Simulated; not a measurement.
The numbers below are computed, except where a source is named.
The berkelium ion Bk+ inside a hard spherical wall (all orbitals vanish at R), configuration held at [Rn] 5f9 7s1 and not refilled when levels cross. Code: a radial shooting solver on a logarithmic mesh with Libxc functionals. Model: scalar-relativistic Kohn-Sham, PBE, spin-polarised, spherical densities, finite nucleus; open shells are filled with parallel spins first (spin-orbit coupling, left out, can overturn this in heavy ions); Fermi nuclear charge, rms radius 5.82 fm (estimated from 0.836 A^(1/3) + 0.57 fm). Eigenvalues in eV for spin up, with the zero of energy where the potential of the charges vanishes at infinity; a dash marks a level that is unbound or too diffuse for the functional's potential to be trusted. A positive occupied level is held by the wall or, in an anion where self-interaction has pushed it up, behind a barrier. The pressure on the wall is -dE/dV.

R (bohr),E (hartree),kinetic (hartree),e(6s),e(6p),e(5f),e(7s),"e(6d, empty)","e(7p, empty)",pressure (GPa)
free,-32048.0188,38540.700,-61.879,-31.099,-11.201,-9.648,-7.022,-5.391,0
20,-32048.0188,38540.700,-61.879,-31.099,-11.201,-9.648,-7.022,-5.391,< 0.0001
15,-32048.0188,38540.700,-61.879,-31.099,-11.201,-9.648,-7.022,-5.390,< 0.0001
12,-32048.0188,38540.700,-61.878,-31.098,-11.200,-9.647,-7.021,-5.375,0.000266
10,-32048.0186,38540.703,-61.866,-31.086,-11.188,-9.636,-7.008,-5.285,0.00623
7,-32048.0093,38540.782,-61.592,-30.824,-10.918,-9.248,-6.681,-4.001,0.553
6,-32047.9871,38540.925,-61.203,-30.463,-10.531,-8.496,-6.158,-2.201,2.48
5,-32047.9107,38541.343,-60.316,-29.658,-9.622,-6.298,-4.825,2.198,12.8
4,-32047.5967,38542.963,-57.900,-27.431,-7.017,0.885,-0.898,14.344,91.8
3,-32045.7605,38551.852,-49.377,-18.385,2.779,29.861,14.001,55.413,1110
2,-32028.4878,38621.752,-4.416,39.271,48.940,188.90,97.467,247.94,28400

Cost: 11 timed runs behind this needed 0.38 to 0.5 s of wall time each (median 0.45 s), on one thread (processor not recorded).
